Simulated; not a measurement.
Values are calculated unless marked as measured or tabulated.
All-electron atom: the tin ion Sn38+ in [Ne] 3s2.

Level of theory: scalar-relativistic Kohn-Sham, r2SCAN, spin-polarised, spherical densities, finite nucleus; meta-GGA in the generalised Kohn-Sham scheme; Fermi nuclear charge, rms radius 4.6519 fm (a radial shooting solver on a logarithmic mesh with Libxc functionals).

Energy parts (eV):
total: -133763.808
kinetic: 140931.755
electron-nucleus: -288330.423
Hartree: 16106.153
exchange-correlation: -2471.293

Orbitals (lengths in bohr, moments of r in powers of bohr; r(max) is where P^2 peaks; r(90%) holds 90 % of the orbital's charge):
| orbital | occ. | eigenvalue (eV) | r(90%) | <r^2> | r(max) | <1/r> |
|---|---|---|---|---|---|---|
| 1s | 2 | -31421.60 | 0.0522 | 0.001141 | 0.01877 | 53.10 |
| 2s | 2 | -6625.182 | 0.190 | 0.01785 | 0.1052 | 12.35 |
| 2p | 6 | -6197.260 | 0.174 | 0.01400 | 0.08409 | 11.83 |
| 3s | 2 | -2655.601 | 0.431 | 0.1010 | 0.2830 | 5.012 |

The highest occupied level is 3s at -2655.6 eV. Summed over all electrons, <r^2> = 0.3240 bohr^2, which gives a Langevin (diamagnetic) susceptibility term of -0.257 x 10^-6 cm^3/mol. The electron density at the nucleus is 1.979e+05 e/bohr^3 (large components only). For comparison, the ionisation energy in NIST's Atomic Spectra Database is 2687 eV (semi-empirical). In exact Kohn-Sham theory the highest level is minus the ionisation energy, but local and semilocal functionals leave it too shallow, through self-interaction and a potential that decays too fast; potentials with the right tail come closer. The density falls to 0.001 e/bohr^3 at r = 0.78 bohr.

The calculation behind this needed 0.07 s of wall time on one thread (processor not recorded).
